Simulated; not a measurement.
Reactions of CH6SeSi2 (`[SeH][SiH]1C[SiH2]1`).

Computed with an electronic-structure code on PBE0-D4/def2-TZVP structures; ΔE is electronic, products minus reactants. CCSD(T)/CBS is the MP2 limit (def2-TZVPP, def2-QZVPP) plus CCSD(T) − MP2 in def2-TZVPP, frozen cores. This one scheme is used for every species. Functionals use def2-TZVPP. For Ge, Se outer-core shells are correlated without core-valence functions, which leaves a few kJ/mol of doubt a bond. Scalar relativity is left out up to krypton. One conformer a species, not always the lowest. Close contacts that the SMILES don't draw, and that count in the energies: H···Al 1.99 Å in `[AlH2][SiH2][SiH]1C[SiH2]1`; H···Si 1.63 Å in `O[SiH]1C[SiH2]1`.

```json
{"reaction": "`[SeH][SiH]1C[SiH2]1` → `C1[SiH2][SiH2][Se]1`", "CCSD(T)/CBS(def2) (kJ/mol)": "-63"}
{"reaction": "`[SeH][SiH]1C[SiH2]1` + `[CH2]1[AlH][SiH2]1` → `[SeH][SiH]1[CH2][AlH]1` + `C1[SiH2][SiH2]1`", "CCSD(T)/CBS(def2) (kJ/mol)": "?"}
{"reaction": "`[SeH][SiH]1C[SiH2]1` + `[CH2]1[CH2][GeH2]1` → `[SeH][CH]1[CH2][GeH2]1` + `C1[SiH2][SiH2]1`", "CCSD(T)/CBS(def2) (kJ/mol)": "?"}
{"reaction": "`[SeH][SiH]1C[SiH2]1` + NH₃ → `N[SiH]1C[SiH2]1` + H₂Se", "CCSD(T)/CBS(def2) (kJ/mol)": "29"}
{"reaction": "`[SeH][SiH]1C[SiH2]1` + `[Cl][GeH2][Cl]` → `[Cl][GeH]([Cl])[SeH]` + `C1[SiH2][SiH2]1`", "CCSD(T)/CBS(def2) (kJ/mol)": "7"}
{"reaction": "`[SeH][SiH]1C[SiH2]1` + `NC[SiH2][AlH2]` → `[AlH2][SiH2][SiH]1C[SiH2]1` + `NC[SeH]`", "CCSD(T)/CBS(def2) (kJ/mol)": "51"}
{"reaction": "`[SeH][SiH]1C[SiH2]1` + H₂O → `O[SiH]1C[SiH2]1` + H₂Se", "CCSD(T)/CBS(def2) (kJ/mol)": "?"}
{"reaction": "`[SeH][SiH]1C[SiH2]1` → `C[SiH]1[SiH2][Se]1`", "CCSD(T)/CBS(def2) (kJ/mol)": "-144"}
{"reaction": "`[SeH][SiH]1C[SiH2]1` + `C=C[SiH2]O` → `O[SiH2]/C=C/[SeH]` + `C1[SiH2][SiH2]1`", "CCSD(T)/CBS(def2) (kJ/mol)": "99"}
{"reaction": "`[SeH][SiH]1C[SiH2]1` + H₂S → `S[SiH]1C[SiH2]1` + H₂Se", "CCSD(T)/CBS(def2) (kJ/mol)": "9"}
```

(1) Fill in the missing values. (An estimate is asked.)

Largest T1 diagnostic: 0.014, for `O[SiH]1C[SiH2]1`.

Answers

(1) The calculation gave: `[SeH][SiH]1C[SiH2]1` + `[CH2]1[AlH][SiH2]1` → `[SeH][SiH]1[CH2][AlH]1` + `C1[SiH2][SiH2]1`: -5.0 kJ/mol; `[SeH][SiH]1C[SiH2]1` + `[CH2]1[CH2][GeH2]1` → `[SeH][CH]1[CH2][GeH2]1` + `C1[SiH2][SiH2]1`: +106.5 kJ/mol; `[SeH][SiH]1C[SiH2]1` + H₂O → `O[SiH]1C[SiH2]1` + H₂Se: +11.9 kJ/mol.

Wall times of runs on species here (3 to 14 atoms): PBE0-D4/def2-TZVPP single point (22 runs), 0.2 to 7 s each on 2 to 4 threads; CCSD(T)/def2-QZVPP single point (4 runs), 1.4 to 10 s each on 2 threads; MP2/def2-QZVPP single point (18 runs), 9 to 53 s each on 2 to 4 threads; PBE0-D4/def2-TZVP relaxation (22 runs), 0.6 to 95 s each on 2 to 4 threads; PBE0-D4/def2-TZVP vibrational analysis (14 runs), 0.8 s to 4 min each on 2 to 4 threads; CCSD(T)/def2-TZVPP single point (22 runs), 0.3 s to 8.7 min each on 2 to 4 threads. They ran on various AMD EPYC, Arm Neoverse and Intel Xeon processors (where recorded). Some hosts were shared, so the times are rough. The program was a development build.
